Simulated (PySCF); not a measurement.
## Working with the constants of TlAt⁺

UHF-CCSD(T) constants of TlAt⁺, ²Π (doublet), unpaired electrons π ↑ (Tl def2-SVP with ECP60, At def2-SVP with ECP60; scalar-relativistic core potentials (PySCF 2.14); masses 204.9744 and 209.9871 u):

- ωe: 54.3 cm⁻¹
- ωexe: 0.255 cm⁻¹
- Be: 0.01291 cm⁻¹
- αe: 6.33e-05 cm⁻¹

Q: What force constant and bond length do these constants imply?

A: Reduced mass μred = 103.73 u; k = 5.8918×10⁻⁷·μred·ωe² (u, cm⁻¹, mdyn/Å) = 0.180 mdyn/Å; Re = √(16.8576/(μred·Be)) (u, cm⁻¹, Å) = 3.548 Å.

Q: Estimate the centrifugal constant D from the Kratzer relation and find the Dunham coefficient a1.

A: D = 4Be³/ωe² = 2.92e-09 cm⁻¹; a1 = −1 − αeωe/(6Be²) = -4.44.

Correlated steps freeze 8 core orbitals. These are scalar-relativistic numbers at best; spin–orbit coupling would shift them, the dissociation energy most. The state was picked by a PBE0 search and need not be the measured ground state.
